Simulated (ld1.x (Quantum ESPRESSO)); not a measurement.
**Transferability test, TM potential for fermium**

```json
{
 "Element": "Fm",
 "Generator": "ld1.x (Quantum ESPRESSO) 7.5",
 "Type": "norm-conserving Troullier–Martins (Kleinman–Bylander form)",
 "Functional": "revPBE",
 "Relativity": "fully relativistic",
 "Frozen core": "[Rn]",
 "Valence charge": "14",
 "Reference configuration": "5f12 6d0 7s2 7p0",
 "Partial waves": "7s (bound): rc 3.35 bohr; 7p (bound, empty): rc 3.30 bohr; 6d (bound, empty): rc 3.50 bohr; 5f (bound): rc 1.15 bohr",
 "Local potential": "all-electron potential smoothed inside 3.20 bohr (lloc = -1)",
 "Core correction": "a·sin(br)/r model core, default radius (core density twice the valence density)"
}
```

Open shells are filled in proportion to 2j + 1 (rel_dist='average').

Energies are relative to the spin-unpolarised reference configuration 5f12 6d0 7s2 7p0; without spin polarisation the order of configurations can differ from experiment. Not all tests gave a result: 1 of 7 tests not solved or not reliable.

```json
{"valence configuration": "5f12 6d0 7s1 7p0", "charge": "+1", "ΔE all-electron (eV)": "6.651", "error AE − PS (meV)": "-9.8"}
{"valence configuration": "5f11 6d0 7s0 7p0", "charge": "+3", "ΔE all-electron (eV)": "45.906", "error AE − PS (meV)": "-1247"}
{"valence configuration": "5f12 6d1 7s0 7p0", "charge": "+1", "ΔE all-electron (eV)": "9.992", "error AE − PS (meV)": "-19"}
{"valence configuration": "5f13 6d0 7s0 7p0", "charge": "+1", "ΔE all-electron (eV)": "6.435", "error AE − PS (meV)": "-553"}
{"valence configuration": "5f12 6d0 7s0 7p2", "charge": "0", "ΔE all-electron (eV)": "6.802", "error AE − PS (meV)": "-16"}
{"valence configuration": "5f10 6d0 7s0 7p0", "charge": "+4", "ΔE all-electron (eV)": "88.514", "error AE − PS (meV)": "-4865"}
```

Levels in the configuration 5f10 6d0 7s0 7p0:

```json
{"level": "5f j=5/2", "all-electron (eV)": "-52.287", "pseudo (eV)": "-57.358"}
{"level": "5f j=7/2", "all-electron (eV)": "-50.085", "pseudo (eV)": "-55.037"}
```

These tests converged, but a pseudo level misses the all-electron one widely, so the file describes the atom poorly there or has found another state: 5f10 6d0 7s0 7p0: 5f by 5.1 eV (a node warning on the way).

Run time: the calculation behind this took 3.9 s of wall time on one thread (processor not recorded).
